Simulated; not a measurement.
Si, 14 electrons, occupied as [Ne] 3s2 3p1 4s1 (not the ground configuration). Method: Dirac Kohn-Sham, exchange-only PBE, spin-unpolarised, spherical densities, point nucleus; open shells are shared between the two j in proportion to 2j + 1; computed with a radial shooting solver on a logarithmic mesh with Libxc functionals.

Normalised radial functions P(r) = r R(r) (large component), r in bohr:

r,2p1/2,3p3/2,4s1/2
0.007164,0.0046,0.0011,0.0158
0.009479,0.0079,0.0019,0.0202
0.01254,0.0133,0.0032,0.0255
0.01659,0.0223,0.0054,0.0317
0.02196,0.0373,0.0091,0.0386
0.02905,0.0617,0.0152,0.0458
0.03844,0.1007,0.0250,0.0521
0.05045,0.1593,0.0397,0.0559
0.06676,0.2495,0.0623,0.0549
0.08833,0.3786,0.0946,0.0460
0.1169,0.5519,0.1375,0.0263
0.1546,0.7647,0.1891,-0.0052
0.2046,0.9943,0.2417,-0.0451
0.2707,1.1957,0.2802,-0.0839
0.3582,1.3053,0.2818,-0.1055
0.4739,1.2667,0.2224,-0.0921
0.6221,1.0750,0.0928,-0.0370
0.8231,0.7684,-0.1075,0.0540
1.089,0.4463,-0.3402,0.1475
1.441,0.1999,-0.5449,0.1953
1.907,0.0645,-0.6530,0.1537
2.523,0.0135,-0.6160,0.0116
3.338,0.0016,-0.4626,-0.1839
4.416,0.0001,-0.2725,-0.3504
5.843,0.0000,-0.1207,-0.4167
7.67,0.0000,-0.0390,-0.3644
10.15,0.0000,-0.0078,-0.2389
13.43,0.0000,-0.0009,-0.1142
17.77,0.0000,0.0000,-0.0350
23.51,0.0000,0.0000,-0.0061

2p1/2: eigenvalue -99.853 eV, 0 radial nodes, <r> = 0.536 bohr, 90 % of the charge inside 0.903 bohr. 3p3/2: eigenvalue -6.612 eV, 1 radial node at r = 0.715 bohr, <r> = 2.57 bohr, 90 % of the charge inside 4.03 bohr. 4s1/2: eigenvalue -1.389 eV, 3 radial nodes at r = 0.149, 0.703, 2.57 bohr, <r> = 7.04 bohr, 90 % of the charge inside 10.6 bohr.

The run behind this took 0.1 s of wall time on one thread of Arm Neoverse N1. The host was shared with other jobs.
